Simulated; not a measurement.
Computed with an electronic-structure code on PBE0-D4/def2-TZVP structures; ΔE is electronic, products minus reactants. CBS: MP2 limit from def2 TZ/QZ plus the TZ coupled-cluster correction, frozen cores. Functionals use def2-TZVPP. HSE06 is defined as in plane-wave codes.

Reaction (dimerisation): 2 `[CH3][AlH][Cl]` → `[CH3][Al@H-]1[Cl+][Al@@H-]([CH3])[Cl+]1`

`[CH3][AlH][Cl]`:

Z-matrix (Å, degrees):
```
C
Al 1 1.938
H 1 1.091 2 112.6
H 1 1.095 2 110.5 3 121.1
H 1 1.095 2 110.6 3 -121.2
Cl 2 2.105 1 119.4 3 0.3
H 2 1.579 1 124.6 3 -179.6
```

`[CH3][Al@H-]1[Cl+][Al@@H-]([CH3])[Cl+]1`:

Z-matrix (Å, degrees):
```
C
Al 1 1.939
H 1 1.094 2 111.1
H 1 1.094 2 111.1 3 119.4
H 1 1.093 2 111.8 3 -120.3
Cl 2 2.307 1 108.8 3 168.9
Cl 2 2.307 1 108.8 3 71.4
H 2 1.576 1 127.6 3 -59.8
Al 6 2.307 2 89.0 1 -104.5
C 9 1.939 6 108.8 2 104.5
H 9 1.576 6 107.4 2 -114.0
H 10 1.094 9 111.1 6 71.8
H 10 1.094 9 111.1 6 -168.9
H 10 1.093 9 111.8 6 -48.5
```

```json
{"level": "revPBE-D4", "ΔE (kJ/mol)": "-133.3", "difference from CCSD(T)/CBS": "-0.1"}
{"level": "B97M-V", "ΔE (kJ/mol)": "-123.6", "difference from CCSD(T)/CBS": "9.6"}
{"level": "PBE0-D4", "ΔE (kJ/mol)": "-139.4", "difference from CCSD(T)/CBS": "-6.2"}
{"level": "HSE06-D4", "ΔE (kJ/mol)": "-138.8", "difference from CCSD(T)/CBS": "-5.6"}
{"level": "BHLYP-D4", "ΔE (kJ/mol)": "-132.4", "difference from CCSD(T)/CBS": "0.8"}
{"level": "B2PLYP", "ΔE (kJ/mol)": "-113.7", "difference from CCSD(T)/CBS": "19.5"}
{"level": "BLYP", "ΔE (kJ/mol)": "-86.9", "difference from CCSD(T)/CBS": "46.3"}
{"level": "r2SCANh", "ΔE (kJ/mol)": "-133.7", "difference from CCSD(T)/CBS": "-0.5"}
{"level": "r2SCAN0", "ΔE (kJ/mol)": "-134.3", "difference from CCSD(T)/CBS": "-1.1"}
{"level": "HF/def2-SVP", "ΔE (kJ/mol)": "-100.8", "difference from CCSD(T)/CBS": "32.4"}
{"level": "MP2/def2-SVP", "ΔE (kJ/mol)": "-140.9", "difference from CCSD(T)/CBS": "-7.7"}
{"level": "HF/def2-TZVPP", "ΔE (kJ/mol)": "-87.6", "difference from CCSD(T)/CBS": "45.6"}
{"level": "MP2/def2-TZVPP", "ΔE (kJ/mol)": "-136.4", "difference from CCSD(T)/CBS": "-3.2"}
{"level": "SCS-MP2/def2-TZVPP", "ΔE (kJ/mol)": "-126.4", "difference from CCSD(T)/CBS": "6.8"}
{"level": "MP2/def2-QZVPP", "ΔE (kJ/mol)": "-137.3", "difference from CCSD(T)/CBS": "-4.1"}
{"level": "MP2/CBS(def2)", "ΔE (kJ/mol)": "-138.0", "difference from CCSD(T)/CBS": "-4.8"}
{"level": "CCSD(T)/CBS", "ΔE (kJ/mol)": "-133.2", "difference from CCSD(T)/CBS": "0"}
```

Largest T1 diagnostic among the species: 0.009.

The D4 term adds −27.2 kJ/mol with B3LYP and −15.2 kJ/mol with PBE0; it sums over pairs of atoms, weighted by their polarisabilities, and B3LYP, whose exchange is more repulsive, gets the larger term. From PBE to PBE0 (25 % exact exchange), in def2-TZVPP and without D4, ΔE moves by −5.7 kJ/mol. At CCSD(T), def2-SVP lies −5.4 kJ/mol from the extrapolated value and def2-TZVPP +1.6 kJ/mol.

B3LYP here is the variant with VWN-RPA as its local correlation; programs differ in this.

CCSD(T)/CBS has its own doubt, a few kJ/mol and more with outer-core shells, so smaller differences from it don't rank the levels.

Wall-clock times of runs on species here (7 to 14 atoms): CCSD(T)/def2-SVP single point (2 runs), 1.1 to 1.6 s each on 2 threads, plus one NVIDIA H100 GPU for one of the runs; BHLYP-D4/def2-TZVPP single point (2 runs), 1.7 to 2.1 s each on 2 threads, plus one NVIDIA H100 GPU for one of the runs; PBE0-D4/def2-TZVPP single point (2 runs), 1.7 to 2.3 s each on 2 threads, plus one NVIDIA H100 GPU for one of the runs; B97M-V/def2-TZVPP single point (2 runs), 2.4 to 5.5 s each on 2 threads, plus one NVIDIA H100 GPU for one of the runs; CCSD(T)/def2-TZVPP single point (2 runs), 6 to 16 s each on 2 threads, plus one NVIDIA H100 GPU for one of the runs; PBE0-D4/def2-TZVP vibrational analysis (2 runs), 58 to 71 s each on 2 threads, plus one NVIDIA H100 GPU for one of the runs. The processor was AMD EPYC 7R13 (where recorded). Some hosts and some GPUs were shared with other jobs. The program was a development build.
